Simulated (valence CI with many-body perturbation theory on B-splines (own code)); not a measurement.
**E1 line list for Pa⁸³⁺**

Computed by configuration interaction combined with many-body perturbation theory (CI+MBPT): six valence electrons over a frozen Dirac-Fock core [He], radial functions for each j: 9 s, 9 p, 8 d, 6 f, 3 g, 1 h, with the one-electron correlation potential Σ1 (screened to all orders), the two-electron term Σ2, the three-electron term Σ3, Breit, model QED; selected single and double excitations, second order for the rest, scaled by the run's own slope (own B-spline code, finite nucleus).

No measured spectrum was set against this ion. As an estimate, large intervals hold to a few tenths of a per cent, small ones and those within an open d or f shell to about a per cent. Among the levels kept, up to 1900 cm⁻¹ of a level comes from second order outside the variational space, and about a tenth of that is noise between levels of different J, which matters for small intervals.

Lines 51 to 100 of 229 in falling wavelength, among levels below 17676 eV, chosen from the strongest by gf and those to the six lowest levels. Wavelengths and rates use the calculated energies. Electric multipoles are in the length gauge with retardation, E1 and E2 with the static RPA response of the core. Weak lines are less certain than strong ones. Lines between different terms over intervals too small for the method are left out, as are lines whose strength nearly cancels. The highest levels of a list are the least certain.

Levels are named by their leading jj configuration (3d3/2^4 stands for four electrons in 3d with j = 3/2), which in mixed levels can hold well under half, so a name can repeat and another be missing. Letters in brackets count levels of one name in rising energy.

```tsv
λ vac (Å)	Upper	Lower	A (s⁻¹)	S (a.u.)
29.25	(2s 2p1/2^2 2p3/2^2 3p1/2) J=3	(2s^2 2p1/2 2p3/2^2 3p1/2) J=2 [b]	1.79e+10	1.55e-03
29.19	(2s 2p1/2^2 2p3/2^2 3p1/2) J=2 [a]	(2s^2 2p1/2 2p3/2^2 3p1/2) J=2 [b]	1.27e+10	7.78e-04
28.20	(2s^2 2p1/2^2 2p3/2 3d5/2) J=3	(2s^2 2p1/2^2 2p3/2 3p3/2) J=3	8.86e+10	6.86e-03
27.12	(2s^2 2p1/2^2 2p3/2 3d5/2) J=1	(2s^2 2p1/2^2 2p3/2 3p3/2) J=1	2.48e+11	7.34e-03
26.28	(2s 2p1/2^2 2p3/2^2 3s) J=3	(2s^2 2p1/2 2p3/2^2 3s) J=3	2.97e+10	1.86e-03
25.62	(2s 2p1/2^2 2p3/2^2 3p1/2) J=1 [a]	(2s^2 2p1/2 2p3/2^2 3p1/2) J=0	3.01e+10	7.49e-04
25.43	(2s 2p1/2^2 2p3/2^2 3p1/2) J=3	(2s^2 2p1/2 2p3/2^2 3p1/2) J=3	3.19e+10	1.82e-03
25.38	(2s 2p1/2^2 2p3/2^2 3p1/2) J=2 [a]	(2s^2 2p1/2 2p3/2^2 3p1/2) J=3	7.29e+09	2.94e-04
25.08	(2s 2p1/2^2 2p3/2^2 3s) J=3	(2s^2 2p1/2 2p3/2^2 3s) J=2 [a]	3.11e+10	1.69e-03
24.76	(2s 2p1/2^2 2p3/2^2 3s) J=2 [a]	(2s^2 2p1/2 2p3/2^2 3s) J=2 [b]	2.61e+10	9.78e-04
24.71	(2s 2p1/2^2 2p3/2^2 3p1/2) J=3	(2s^2 2p1/2 2p3/2^2 3p1/2) J=2 [a]	2.56e+10	1.33e-03
24.67	(2s 2p1/2^2 2p3/2^2 3p1/2) J=2 [a]	(2s^2 2p1/2 2p3/2^2 3p1/2) J=2 [a]	3.46e+10	1.28e-03
24.32	(2s 2p1/2^2 2p3/2^2 3p1/2) J=2 [a]	(2s^2 2p1/2 2p3/2^2 3p1/2) J=1 [a]	5.38e+10	1.91e-03
23.84	(2s 2p1/2^2 2p3/2^2 3s) J=2 [a]	(2s^2 2p1/2 2p3/2^2 3s) J=1 [a]	4.06e+10	1.36e-03
23.12	(2s 2p1/2^2 2p3/2^2 3s) J=2 [a]	(2s^2 2p1/2 2p3/2^2 3s) J=2 [a]	1.36e+09	4.14e-05
22.99	(2s 2p1/2^2 2p3/2^2 3s) J=1 [a]	(2s^2 2p1/2 2p3/2^2 3s) J=1 [b]	6.56e+10	1.18e-03
22.85	(2s 2p1/2^2 2p3/2^2 3s) J=1 [a]	(2s^2 2p1/2 2p3/2^2 3s) J=0	1.79e+10	3.17e-04
22.38	(2s 2p1/2^2 2p3/2^3) J=2	(2s^2 2p1/2 2p3/2^3) J=2	6.55e+10	1.81e-03
22.35	(2s 2p1/2^2 2p3/2^2 3p1/2) J=1 [a]	(2s^2 2p1/2 2p3/2^2 3p1/2) J=1 [b]	7.35e+10	1.21e-03
22.27	(2s 2p1/2^2 2p3/2^2 3p1/2) J=0	(2s^2 2p1/2 2p3/2^2 3p1/2) J=1 [b]	1.72e+11	9.36e-04
21.81	(2s 2p1/2^2 2p3/2^2 3p1/2) J=1 [b]	(2s^2 2p1/2 2p3/2^2 3p1/2) J=2 [b]	5.69e+10	8.73e-04
21.80	(2s 2p1/2 2p3/2^4) J=1	(2s^2 2p3/2^4) J=0	8.31e+10	1.28e-03
21.77	(2s 2p1/2^2 2p3/2^2 3p1/2) J=2 [b]	(2s^2 2p1/2 2p3/2^2 3p1/2) J=2 [b]	2.26e+10	5.75e-04
21.71	(2s 2p1/2^2 2p3/2^3) J=2	(2s^2 2p1/2 2p3/2^3) J=1	7.35e+10	1.86e-03
20.97	(2s 2p1/2^2 2p3/2^2 3s) J=0	(2s^2 2p1/2 2p3/2^2 3s) J=1 [b]	1.07e+11	4.87e-04
20.04	(2s 2p1/2^2 2p3/2^2 3s) J=1 [b]	(2s^2 2p1/2 2p3/2^2 3s) J=2 [b]	9.29e+10	1.11e-03
19.58	(2s 2p1/2^2 2p3/2^2 3p1/2) J=2 [b]	(2s^2 2p1/2 2p3/2^2 3p1/2) J=3	1.49e+11	2.77e-03
19.43	(2s 2p1/2^2 2p3/2^2 3s) J=1 [b]	(2s^2 2p1/2 2p3/2^2 3s) J=1 [a]	2.73e+10	2.97e-04
19.31	(2s 2p1/2^2 2p3/2^2 3s) J=2 [b]	(2s^2 2p1/2 2p3/2^2 3s) J=3	1.15e+11	2.05e-03
19.18	(2s 2p1/2^2 2p3/2^2 3p1/2) J=1 [b]	(2s^2 2p1/2 2p3/2^2 3p1/2) J=2 [a]	6.78e+10	7.09e-04
19.15	(2s 2p1/2^2 2p3/2^2 3p1/2) J=2 [b]	(2s^2 2p1/2 2p3/2^2 3p1/2) J=2 [a]	1.93e+10	3.34e-04
18.97	(2s 2p1/2^2 2p3/2^2 3p1/2) J=1 [b]	(2s^2 2p1/2 2p3/2^2 3p1/2) J=1 [a]	3.11e+10	3.14e-04
18.95	(2s 2p1/2^2 2p3/2^2 3s) J=1 [b]	(2s^2 2p1/2 2p3/2^2 3s) J=2 [a]	5.08e+09	5.12e-05
18.65	(2s 2p1/2^2 2p3/2^2 3s) J=2 [b]	(2s^2 2p1/2 2p3/2^2 3s) J=2 [a]	2.76e+10	4.43e-04
18.54	(2s 2p1/2^2 2p3/2^3) J=1	(2s^2 2p1/2 2p3/2^3) J=2	1.90e+11	1.79e-03
18.48	(2p1/2^2 2p3/2^4) J=0	(2s 2p1/2 2p3/2^4) J=1	5.72e+11	1.78e-03
18.08	(2s 2p1/2^2 2p3/2^3) J=1	(2s^2 2p1/2 2p3/2^3) J=1	4.53e+10	3.96e-04
10.06	(2s^2 2p1/2^2 2p3/2 3d3/2) J=2	(2s^2 2p1/2^2 2p3/2 3p1/2) J=2	4.18e+12	1.05e-02
10.06	(2s^2 2p1/2^2 2p3/2 3d3/2) J=2	(2s^2 2p1/2^2 2p3/2 3p1/2) J=1	4.27e+12	1.07e-02
10.01	(2s^2 2p1/2^2 2p3/2 3p3/2) J=1	(2s^2 2p1/2^2 2p3/2 3s) J=1	1.01e+13	1.51e-02
9.988	(2s^2 2p1/2^2 2p3/2 3d3/2) J=3	(2s^2 2p1/2^2 2p3/2 3p1/2) J=2	8.64e+12	2.97e-02
9.940	(2s^2 2p1/2^2 2p3/2 3d3/2) J=1	(2s^2 2p1/2^2 2p3/2 3p1/2) J=2	1.53e+12	2.22e-03
9.939	(2s^2 2p1/2^2 2p3/2 3d3/2) J=1	(2s^2 2p1/2^2 2p3/2 3p1/2) J=1	7.26e+12	1.06e-02
9.927	(2s^2 2p1/2^2 2p3/2 3p3/2) J=3	(2s^2 2p1/2^2 2p3/2 3s) J=2	1.27e+13	4.28e-02
9.917	(2s^2 2p1/2^2 2p3/2 3p3/2) J=1	(2s^2 2p1/2^2 2p3/2 3s) J=2	2.17e+12	3.13e-03
9.873	(2s^2 2p1/2^2 2p3/2 3d3/2) J=0	(2s^2 2p1/2^2 2p3/2 3p1/2) J=1	8.98e+12	4.26e-03
9.711	(2s^2 2p1/2^2 2p3/2 3p3/2) J=2	(2s^2 2p1/2^2 2p3/2 3s) J=1	6.95e+12	1.57e-02
9.620	(2s^2 2p1/2^2 2p3/2 3p3/2) J=2	(2s^2 2p1/2^2 2p3/2 3s) J=2	6.91e+12	1.52e-02
9.445	(2s^2 2p1/2^2 2p3/2 3p3/2) J=0	(2s^2 2p1/2^2 2p3/2 3s) J=1	1.50e+13	6.25e-03
8.283	(2s^2 2p1/2^2 2p3/2 3d5/2) J=2	(2s^2 2p1/2^2 2p3/2 3p1/2) J=2	1.03e+10	1.44e-05
```

Time and hardware: the calculation behind this took 7.2 min of wall time on one thread of Intel Xeon at 2.3 GHz. The host was shared with other jobs, which can slow a run.
